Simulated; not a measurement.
Consider the ligand exchange at a Ga–C bond: `N[CH2][Ga]([NH2])[OH]` + NH₃ → `[NH2][Ga]([NH2])[OH]` + CH₃NH₂.

Computed with an electronic-structure code on PBE0-D4/def2-TZVP structures; ΔE is electronic, products minus reactants. CCSD(T)/CBS adds triple-zeta CCSD(T) − MP2 to the extrapolated MP2 energy (def2 sets, frozen cores). This one scheme is used for every species. DFT in def2-TZVPP. For Ga outer-core shells are correlated without core-valence functions, which leaves a few kJ/mol of doubt a bond. Scalar relativity is left out up to krypton. One conformer a species, not always the lowest.

`N[CH2][Ga]([NH2])[OH]`:

Z-matrix (Å, degrees):
```
C
Ga 1 1.982
N 1 1.461 2 115.4
H 1 1.094 2 109.1 3 -123.0
H 1 1.094 2 109.1 3 123.0
O 2 1.801 1 113.0 3 0.3
N 2 1.819 1 130.7 3 -179.6
H 3 1.013 1 110.2 2 -57.6
H 3 1.013 1 110.2 2 58.0
H 6 0.958 2 115.1 1 -179.9
H 7 1.006 2 124.5 1 -179.6
H 7 1.005 2 123.8 1 -0.5
```

NH₃:

Cartesian coordinates in Å:
```
N 0.164 0.044 -0.225
H 0.687 0.101 0.641
H -0.582 0.726 -0.166
H -0.270 -0.870 -0.250
```

`[NH2][Ga]([NH2])[OH]`:

Z-matrix (Å, degrees):
```
N
Ga 1 1.814
H 1 1.007 2 118.9
H 1 1.006 2 121.1 3 -144.3
N 2 1.821 1 123.6 3 163.8
O 2 1.788 1 115.3 3 -16.1
H 5 1.006 2 120.7 1 161.7
H 5 1.007 2 120.4 1 16.6
H 6 0.958 2 114.4 1 -177.7
```

CH₃NH₂:

```xyz
7

C    -0.531    0.190    0.069
N     0.819   -0.111   -0.376
H    -0.839   -0.302    1.003
H    -1.242   -0.098   -0.709
H    -0.634    1.268    0.211
H     0.932   -1.105   -0.524
H     1.495    0.158    0.327
```

CCSD(T)/CBS gives -12.7 kcal/mol.

Q: Another level gave -13.4 kcal/mol. Which?
A. revPBE-D4/def2-TZVPP
B. BHLYP/def2-TZVPP
C. B97M-V/def2-TZVPP
D. PBE-QIDH/def2-TZVPP

A: D. PBE-QIDH -13.4, revPBE-D4 -9.5, B97M-V -11.8, BHLYP -14.6 kcal/mol.

Largest T1 diagnostic among the species: 0.013.

From r2SCAN to r2SCAN0 (25 % exact exchange), in def2-TZVPP and without D4, ΔE moves by −1.2 kcal/mol. In def2-TZVPP, CCSD(T) changes the Hartree–Fock value by +4.7 kcal/mol (the triples alone add +0.7 kcal/mol) and MP2 changes it by +4.3 kcal/mol. Leaving LDA and LC-ωPBE aside and taking each functional with its dispersion term where it has one, the values, not all of them listed here, spread over 4.1 kcal/mol, from BHLYP-D4 to revPBE-D4.

CCSD(T)/CBS has its own doubt, a few kJ/mol and more with outer-core shells, so smaller differences from it don't rank the levels.

Wall-clock times of runs on species here (4 to 12 atoms): revPBE-D4/def2-TZVPP single point (4 runs), 0.56 to 1.9 s each; PBE0-D4/def2-TZVPP single point (4 runs), 0.46 to 3.4 s each; BHLYP-D4/def2-TZVPP single point (4 runs), 0.97 to 3.6 s each; B97M-V/def2-TZVPP single point (4 runs), 1.2 to 6.5 s each; PBE0-D4/def2-TZVP relaxation (4 runs), 2.4 to 69 s each; PBE0-D4/def2-TZVP vibrational analysis (4 runs), 7.5 s to 3.2 min each. They ran on 2 to 4 threads of various AMD EPYC, Arm Neoverse and Intel Xeon processors (where recorded). Some hosts were shared, so the times are rough. The program was a development build.
